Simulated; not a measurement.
Values are calculated unless marked as measured or tabulated.
Ba I, configuration [Xe] 6s2.

Level of theory: scalar-relativistic Kohn-Sham, r2SCAN, spin-polarised, spherical densities, finite nucleus; meta-GGA in the generalised Kohn-Sham scheme; Fermi nuclear charge, rms radius 4.8378 fm (a radial shooting solver on a logarithmic mesh with Libxc functionals).

Energy parts (eV):
part                      energy
total                 -221398.90
kinetic                233718.24
electron-nucleus      -535657.72
Hartree                 85929.47
exchange-correlation    -5388.89

Orbitals (lengths in bohr, moments of r in powers of bohr; r(90%) holds 90 % of the orbital's charge):
orbital	occ.	eigenvalue (eV)	r(90%)	<1/r>
1s	2	-37320.55	0.0461	60.69
2s	2	-5917.535	0.170	13.97
2p	6	-5303.187	0.157	13.27
3s	2	-1256.400	0.428	5.059
3p	6	-1058.254	0.434	4.792
3d	10	-770.8013	0.417	4.534
4s	2	-249.4364	0.968	2.077
4p	6	-185.1571	1.04	1.915
4d	10	-91.5151	1.21	1.652
5s	2	-34.8137	2.37	0.7977
5p	6	-19.4629	2.81	0.6775
6s	2	-3.2670	7.12	0.2540

The highest occupied level is 6s at -3.267 eV. The density falls to 0.001 e/bohr^3 at r = 5.56 bohr. The electron density at the nucleus is 3.342e+05 e/bohr^3 (large components only).

The calculation behind this took 0.17 s (wall time) on one thread (processor not recorded).
